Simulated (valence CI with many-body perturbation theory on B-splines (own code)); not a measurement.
Es83+: E2, M1, M2 decay

Method: relativistic CI+MBPT: six valence electrons over a frozen Dirac-Fock core [Ne], radial functions for each j: 9 s, 9 p, 8 d, 6 f, 3 g, 1 h, with the one-electron correlation potential Σ1, the two-electron term Σ2, the three-electron term Σ3, Breit, model QED; selected CI, second order for the rest, scaled by the run's own slope (own B-spline code, finite nucleus).

No measured spectrum was set against this ion. As an estimate, large intervals hold to a few tenths of a per cent, small ones and those within an open d or f shell to about a per cent. Among the levels kept, up to 1400 cm⁻¹ of a level comes from second order outside the variational space, and about a tenth of that is noise between levels of different J, which matters for small intervals.

Lines 1 to 45 of 45 in falling wavelength, among levels below 162.86 Ry, chosen from the decays that carry over 1 % of a level's rate. Wavelengths and rates use the calculated energies. Electric multipoles are in the length gauge with retardation, E1 and E2 with the static RPA response of the core. M1 uses the relativistic operator with retardation. S is in atomic units (e²a₀⁴ for E2 and M2, e²a₀⁶ for E3), for M1 in squared Bohr magnetons. Weak lines are less certain than strong ones. Lines between different terms over intervals too small for the method are left out, as are lines whose strength nearly cancels.

Levels are named by their leading jj configuration (3d3/2^4 stands for four electrons in 3d with j = 3/2), which in mixed levels can hold well under half, so a name can repeat and another be missing. Letters in brackets count levels of one name in rising energy.

```tsv
λ vac (nm)	Upper	Lower	Type	A (s⁻¹)	S (a.u.)
2914	(3s^2 3p1/2^2 3p3/2 3d3/2) J=0	(3s^2 3p1/2^2 3p3/2 3d3/2) J=1	M1	1.26e+00	1.16e+00
89.44	(3s^2 3p1/2^2 3p3/2 3d3/2) J=0	(3s^2 3p1/2^2 3p3/2 3d3/2) J=2	E2	4.46e-01	2.28e-04
42.64	(3s^2 3p1/2^2 3p3/2^2) J=0	(3s^2 3p1/2^2 3p3/2^2) J=2	E2	2.54e+01	3.20e-04
4.146	(3s^2 3p1/2^2 3p3/2 3d5/2) J=4	(3s^2 3p1/2^2 3p3/2 3d3/2) J=3	M1	1.53e+08	3.64e+00
4.027	(3s^2 3p1/2 3p3/2^2 3d5/2) J=5	(3s^2 3p1/2 3p3/2^2 3d3/2) J=4	M1	1.62e+08	4.30e+00
3.465	(3s^2 3p1/2^2 3p3/2 3d3/2) J=0	(3s^2 3p1/2^2 3p3/2^2) J=2	M2	7.83e-01	3.49e-11
0.8629	(3s^2 3p1/2 3p3/2^2 3d5/2) J=4 [a]	(3s^2 3p1/2^2 3p3/2 3d5/2) J=3	M1	8.48e+09	1.82e+00
0.8626	(3s^2 3p1/2 3p3/2^2 3d5/2) J=3 [a]	(3s^2 3p1/2^2 3p3/2 3d5/2) J=3	M1	3.51e+09	5.84e-01
0.8527	(3s^2 3p1/2 3p3/2^2 3d5/2) J=4 [b]	(3s^2 3p1/2^2 3p3/2 3d5/2) J=3	M1	2.01e+09	4.16e-01
0.8507	(3s^2 3p1/2 3p3/2^2 3d5/2) J=5	(3s^2 3p1/2^2 3p3/2 3d5/2) J=3	E2	6.96e+08	3.04e-04
0.8480	(3s^2 3p1/2 3p3/2^2 3d5/2) J=3 [a]	(3s^2 3p1/2^2 3p3/2 3d5/2) J=2	M1	1.37e+10	2.17e+00
0.8451	(3s^2 3p1/2 3p3/2^3) J=1	(3s^2 3p1/2^2 3p3/2^2) J=0	M1	9.17e+09	6.15e-01
0.8451	(3s^2 3p1/2 3p3/2^2 3d3/2) J=2 [a]	(3s^2 3p1/2^2 3p3/2 3d3/2) J=1	M1	4.14e+09	4.63e-01
0.8448	(3s^2 3p1/2 3p3/2^2 3d3/2) J=2 [a]	(3s^2 3p1/2^2 3p3/2 3d3/2) J=3	M1	3.59e+09	4.01e-01
0.8441	(3s^2 3p1/2 3p3/2^2 3d5/2) J=2 [a]	(3s^2 3p1/2^2 3p3/2 3d5/2) J=1	M1	1.52e+10	1.69e+00
0.8437	(3s^2 3p1/2 3p3/2^2 3d3/2) J=0	(3s^2 3p1/2^2 3p3/2 3d3/2) J=1	M1	2.77e+10	6.16e-01
0.8407	(3s^2 3p1/2 3p3/2^2 3d5/2) J=4 [a]	(3s^2 3p1/2^2 3p3/2 3d5/2) J=4	M1	1.89e+10	3.74e+00
0.8407	(3s^2 3p1/2 3p3/2^2 3d5/2) J=4 [a]	(3s^2 3p1/2^2 3p3/2 3d5/2) J=4	E2	4.47e+08	1.51e-04
0.8403	(3s^2 3p1/2 3p3/2^2 3d5/2) J=3 [a]	(3s^2 3p1/2^2 3p3/2 3d5/2) J=4	M1	6.55e+09	1.01e+00
0.8403	(3s^2 3p1/2 3p3/2^2 3d5/2) J=3 [a]	(3s^2 3p1/2^2 3p3/2 3d5/2) J=4	E2	6.88e+08	1.80e-04
0.8389	(3s^2 3p1/2 3p3/2^2 3d5/2) J=3 [b]	(3s^2 3p1/2^2 3p3/2 3d5/2) J=1	E2	8.63e+08	2.24e-04
0.8389	(3s^2 3p1/2 3p3/2^2 3d3/2) J=3 [a]	(3s^2 3p1/2^2 3p3/2 3d3/2) J=3	M1	1.67e+10	2.56e+00
0.8385	(3s^2 3p1/2 3p3/2^2 3d5/2) J=4 [b]	(3s^2 3p1/2^2 3p3/2 3d5/2) J=2	E2	1.02e+09	3.41e-04
0.8381	(3s^2 3p1/2 3p3/2^3) J=2	(3s^2 3p1/2^2 3p3/2^2) J=0	E2	6.31e+08	1.16e-04
0.8374	(3s^2 3p1/2 3p3/2^2 3d3/2) J=2 [a]	(3s^2 3p1/2^2 3p3/2 3d3/2) J=2	M1	1.47e+10	1.60e+00
0.8361	(3s^2 3p1/2 3p3/2^2 3d3/2) J=0	(3s^2 3p1/2^2 3p3/2 3d3/2) J=2	E2	6.53e+08	2.38e-05
0.8340	(3s^2 3p1/2 3p3/2^2 3d3/2) J=4	(3s^2 3p1/2^2 3p3/2 3d3/2) J=3	M1	4.64e+09	8.98e-01
0.8340	(3s^2 3p1/2 3p3/2^2 3d3/2) J=4	(3s^2 3p1/2^2 3p3/2 3d3/2) J=3	E2	1.63e+09	5.27e-04
0.8337	(3s^2 3p1/2 3p3/2^2 3d5/2) J=1 [a]	(3s^2 3p1/2^2 3p3/2 3d5/2) J=2	M1	1.89e+10	1.22e+00
0.8309	(3s^2 3p1/2 3p3/2^2 3d5/2) J=4 [b]	(3s^2 3p1/2^2 3p3/2 3d5/2) J=4	M1	3.30e+09	6.33e-01
0.8309	(3s^2 3p1/2 3p3/2^2 3d5/2) J=4 [b]	(3s^2 3p1/2^2 3p3/2 3d5/2) J=4	E2	9.73e+08	3.10e-04
0.8290	(3s^2 3p1/2 3p3/2^2 3d5/2) J=3 [b]	(3s^2 3p1/2^2 3p3/2 3d5/2) J=3	M1	2.93e+08	4.34e-02
0.8290	(3s^2 3p1/2 3p3/2^2 3d5/2) J=5	(3s^2 3p1/2^2 3p3/2 3d5/2) J=4	M1	4.70e+09	1.09e+00
0.8290	(3s^2 3p1/2 3p3/2^2 3d5/2) J=5	(3s^2 3p1/2^2 3p3/2 3d5/2) J=4	E2	1.47e+09	5.67e-04
0.8287	(3s^2 3p1/2 3p3/2^3) J=1	(3s^2 3p1/2^2 3p3/2^2) J=2	M1	2.40e+10	1.52e+00
0.8287	(3s^2 3p1/2 3p3/2^3) J=1	(3s^2 3p1/2^2 3p3/2^2) J=2	E2	1.67e+09	1.75e-04
0.8268	(3s^2 3p1/2 3p3/2^2 3d3/2) J=4	(3s^2 3p1/2^2 3p3/2 3d3/2) J=2	E2	7.15e+08	2.22e-04
0.8219	(3s^2 3p1/2 3p3/2^3) J=2	(3s^2 3p1/2^2 3p3/2^2) J=2	M1	1.44e+10	1.49e+00
0.8219	(3s^2 3p1/2 3p3/2^3) J=2	(3s^2 3p1/2^2 3p3/2^2) J=2	E2	2.39e+09	4.00e-04
0.8205	(3s^2 3p1/2 3p3/2^2 3d5/2) J=2 [a]	(3s^2 3p1/2^2 3p3/2 3d5/2) J=2	M1	3.27e+09	3.35e-01
0.8156	(3s^2 3p1/2 3p3/2^2 3d5/2) J=3 [b]	(3s^2 3p1/2^2 3p3/2 3d5/2) J=2	M1	9.02e+08	1.27e-01
0.8156	(3s^2 3p1/2 3p3/2^2 3d5/2) J=3 [b]	(3s^2 3p1/2^2 3p3/2 3d5/2) J=2	E2	2.66e+08	5.99e-05
0.8132	(3s^2 3p1/2 3p3/2^2 3d5/2) J=2 [a]	(3s^2 3p1/2^2 3p3/2 3d5/2) J=4	E2	1.42e+09	2.26e-04
0.8085	(3s^2 3p1/2 3p3/2^2 3d5/2) J=3 [b]	(3s^2 3p1/2^2 3p3/2 3d5/2) J=4	M1	1.23e+10	1.69e+00
0.8085	(3s^2 3p1/2 3p3/2^2 3d5/2) J=3 [b]	(3s^2 3p1/2^2 3p3/2 3d5/2) J=4	E2	5.95e+08	1.28e-04
```

Timing: the run behind this took 12 min on one thread of Intel Xeon at 2.3 GHz. The host was shared with other jobs.
